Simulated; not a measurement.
CH8BNOSi at its PBE0-D4/def2-TZVP geometry, where that method's forces vanish. Charge 0, multiplicity 1. The bonds changed during the relaxation, so this is another structure than the one it started from.

```xyz
13

B    -0.4652    0.2433   -1.3063
C    -1.3483   -0.2866   -0.0035
Si    0.1283    0.1428    0.9512
N     1.0567    0.0169   -0.6058
O     0.7174   -0.8703    2.1009
H    -0.5487    1.4390   -1.4825
H    -0.5344   -0.4092   -2.3181
H    -2.2657    0.2530    0.2239
H    -1.5546   -1.3594   -0.0270
H     0.2963    1.5550    1.3798
H     1.4225   -0.9055   -0.8122
H     1.7598    0.7034   -0.8451
H     1.3358   -0.5225    2.7448
```

Q: What forces (eV/Å) does B3LYP-D4/def2-TZVPP give on these atoms in the Gaussian-basis code of the program? (Best estimate.)

A: the program gave:
```
B1  -0.175  0.100 -0.372
C2  -0.100 -0.040  0.035
Si3 -0.030  0.191  0.162
N4   0.150 -0.024  0.005
O5   0.049 -0.058  0.085
H6   0.003 -0.121  0.002
H7   0.007  0.064  0.097
H8   0.042 -0.042 -0.019
H9  -0.009  0.060  0.000
H10 -0.013 -0.093 -0.024
H11  0.030  0.015 -0.013
H12  0.016 -0.018 -0.010
H13  0.030 -0.033  0.051
```

B3LYP here is the variant with VWN-RPA as its local correlation; programs differ in this.

Wall times of runs on this molecule (13 atoms): PBE0-D4/def2-TZVPP single point, 3 s; B3LYP-D4/def2-TZVPP single point, 4.8 s; PBE0-D4/def2-TZVP relaxation, 30 s. They ran on 4 threads of Arm Neoverse V2. The hosts were shared, so the times are rough. The program was a development build.
